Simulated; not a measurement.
Someone proposes this structure and relaxes it. Al(Me)2(OSi(OH)3), start shape: T-shaped, trans C/O.

```xyz
17

Al    -0.5083     0.0172    -1.1193
C      1.4862     0.0172    -1.1193
H      1.8795    -0.8694    -0.6094
H      1.9262     0.8877    -0.6313
H      1.8761    -0.0211    -2.1422
C     -0.5083     0.0172    -3.1179
H     -0.0416    -0.8934    -3.5081
H      0.0218     0.8734    -3.5413
H     -1.5224     0.0568    -3.5231
O     -0.5083     0.0172     0.5600
Si    -0.5387     0.0258     2.1872
O      0.5011     1.1564     2.7056
O     -0.1595    -1.4597     2.7343
O     -2.0077     0.4032     2.7676
H      0.1600     1.8359     3.2782
H      0.6626    -1.8501     2.4528
H     -2.7187    -0.2143     2.6262
```
Charge 0, spin multiplicity 1.

Calculation: PBE0/def2-SVP, restricted.

After 110 energy evaluations the energy has fallen by 51.3 kcal/mol and the intended bonds are there, in a shape that is trigonal planar. The end point (C1): very flat minimum (lowest mode 19 cm⁻¹; its symmetry is not resolved).

Final geometry:
```xyz
17

Al     0.1495    -0.0561    -1.1771
C      1.7328     1.0790    -1.1167
H      2.4153     0.9289    -1.9680
H      2.2876     0.8970    -0.1817
H      1.4454     2.1451    -1.1113
C     -0.5614    -0.9352    -2.7659
H      0.1450    -1.6949    -3.1437
H     -0.7091    -0.2167    -3.5903
H     -1.5227    -1.4374    -2.5764
O     -0.7223    -0.2984     0.2927
Si    -0.5937    -0.0726     1.9018
O      0.9954    -0.3414     2.2728
O     -1.6461    -1.0808     2.6864
O     -0.9646     1.4482     2.4269
H      1.2711    -0.0289     3.1392
H     -1.8393    -1.9010     2.2240
H     -1.8827     1.5653     2.6872
```

Bonds are judged by distance (1.2 times the sum of covalent radii, 1.32 for bridging hydrogen, 1.5 where pieces are held stiffly; atoms across a flat four-ring of two O, N, S or halogen bridges, and doubly bridged s-block atoms, are not joined).
